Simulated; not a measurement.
Reaction (formal exchange of groups at the Se–C bond): `C=C(C)[SeH]` + `B1[SiH2]S1` → `[SeH][SiH]1BS1` + propene

Gas-phase electronic energies from the program, PBE0-D4/def2-TZVP geometries. CBS: MP2 limit from def2 TZ/QZ plus the TZ coupled-cluster correction, frozen cores. Functionals use def2-TZVPP. B3LYP here is the variant with VWN-RPA as its local correlation; programs differ in this. For Se outer-core shells are correlated without core-valence functions, which leaves a few kJ/mol of doubt a bond. Scalar relativity is left out up to krypton. Each species was taken in one conformer, which may not be the lowest.

`C=C(C)[SeH]`:

Z-matrix (Å, degrees):
```
C
C 1 1.491
H 1 1.092 2 110.5
H 1 1.094 2 110.9 3 -120.0
H 1 1.093 2 111.0 3 120.9
Se 2 1.912 1 116.8 3 -178.2
C 2 1.328 1 124.3 3 -1.7
H 6 1.469 2 95.2 1 -29.4
H 7 1.083 2 122.5 1 178.7
H 7 1.085 2 120.1 1 -1.7
```

`B1[SiH2]S1`:

```xyz
6

B    -0.733   -0.835   -0.354
Si    0.673    0.357    0.225
S    -1.431    0.766   -0.106
H    -1.187   -1.873   -0.700
H     1.100    0.508    1.636
H     1.578    1.077   -0.700
```

`[SeH][SiH]1BS1`:

Cartesian coordinates in Å:
```
Se 0.350 1.085 -1.919
Si 0.378 -0.152 -0.025
B -0.645 0.311 1.540
S -1.491 -0.991 0.698
H 0.820 -0.032 -2.751
H 1.470 -1.149 -0.067
H -0.883 0.928 2.523
```

`C=CC`:

Z-matrix (Å, degrees):
```
C
C 1 1.490
H 1 1.095 2 111.0
H 1 1.095 2 111.0 3 118.3
H 1 1.092 2 111.5 3 -120.8
C 2 1.325 1 125.1 3 120.8
H 2 1.088 1 116.2 3 -59.2
H 6 1.084 2 121.6 1 -180.0
H 6 1.086 2 121.4 1 0.0
```

| level | ΔE (kJ/mol) |
| --- | --- |
| r2SCAN-D4 | -102.2 |
| B3LYP-D4 | -100.9 |
| PBE0 | -104.8 |
| SCS-MP2/def2-QZVPP | -98.5 |

(1) What does CCSD(T)/CBS give? (Best estimate.)

Largest T1 diagnostic among the species: 0.017.

## Answers

(1) The program gave: -102.2 kJ/mol. The listed levels differ from it by 0.0, 1.3, -2.6, 3.7 kJ/mol.

From PBE to PBE0 (25 % exact exchange), in def2-TZVPP and without D4, ΔE moves by −3.5 kJ/mol. In def2-TZVPP, CCSD(T) changes the Hartree–Fock value by +11.1 kJ/mol (the triples alone add +1.5 kJ/mol) and MP2 changes it by +10.8 kJ/mol.

CCSD(T)/CBS has its own doubt, a few kJ/mol and more with outer-core shells, so smaller differences from it don't rank the levels.

Wall-clock times of runs on species here (6 to 10 atoms): PBE0-D4/def2-TZVPP single point (4 runs), 1.2 to 4.2 s each on 2 to 4 threads; B3LYP-D4/def2-TZVPP single point (4 runs), 1.4 to 7.5 s each on 2 to 4 threads; r2SCAN-D4/def2-TZVPP single point (4 runs), 1.8 to 6.5 s each on 2 to 4 threads; PBE0-D4/def2-TZVP relaxation (4 runs), 14 to 41 s each on 2 to 4 threads; PBE0-D4/def2-TZVP vibrational analysis (3 runs), 38 s to 2.3 min each on 2 threads; CCSD(T)/def2-TZVPP single point (4 runs), 11 to 96 s each on 2 to 4 threads. They ran on Arm Neoverse V1 or Arm Neoverse V2 (where recorded). Some hosts were shared with other jobs. The program was a development build.
